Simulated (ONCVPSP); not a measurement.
## indium: what ONCVPSP 4.0.1 does with a changed input

Command:

```bash
oncvpspr.x < In.dat > In.out
```

Input:

```
# ATOM AND REFERENCE CONFIGURATION
# atsym  z   nc   nv     iexc    psfile
  In 49.00    7    4  -106131      upf
#
#   n    l    f
    1    0    2.00
    2    0    2.00
    2    1    6.00
    3    0    2.00
    3    1    6.00
    3    2   10.00
    4    0    2.00
    4    1    6.00
    4    2   10.00
    5    0    2.00
    5    1    1.00
#
# PSEUDOPOTENTIAL AND OPTIMIZATION
# lmax
    2
#
#   l,   rc,      ep,       ncon, nbas, qcut
    0    2.05    0.00    4    8    2.70
    1    1.70    0.00    4    8    8.90
    2    1.65    0.00    2    7    9.60
#
# LOCAL POTENTIAL
# lloc, lpopt,  rc(5),   dvloc0
    4    5    1.05    4.00
#
# VANDERBILT-KLEINMAN-BYLANDER PROJECTORs
# l, nproj, debl
    0    1    2.90
    1    3    0.60
    2    2    2.70
#
# MODEL CORE CHARGE
# icmod, fcfact, rcfact
    0    0.00    0.00
#
# LOG DERIVATIVE ANALYSIS
# epsh1, epsh2, depsh
   -4.00    5.00    0.02
#
# OUTPUT GRID
# rlmax, drl
    6.00    0.01
#
# TEST CONFIGURATIONS
# ncnf
    4
# nvcnf
#   n    l    f
    4
    4    1    6.00
    4    2   10.00
    5    0    2.00
    5    1    0.00
#
    4
    4    1    6.00
    4    2   10.00
    5    0    1.00
    5    1    0.00
#
    4
    4    1    6.00
    4    2   10.00
    5    0    0.00
    5    1    0.00
#
    4
    4    1    6.00
    4    2   10.00
    5    0    1.00
    5    1    2.00
#
```

This is an input that runs to its end, with one change: ncon of l = 2 set to 2. The unchanged file is no sound one. Note: ghosts flagged at negative energy: s at -176.6 eV; no localised positive-energy state flagged. A true bound ghost makes a file unfit for plane-wave use.

**Question.** How does the run end?

**Answer.** The program refuses the input: "test_data: must have 3 <= ncon <= 5, l= 2".

```
ONCVPSP  (Optimized Norm-Conservinng Vanderbilt PSeudopotential)
relativistic version 4.0.1

test_data: must have 3 <= ncon <= 5, l=   2
ERROR: test_data found   1 ERROR; stopping
```
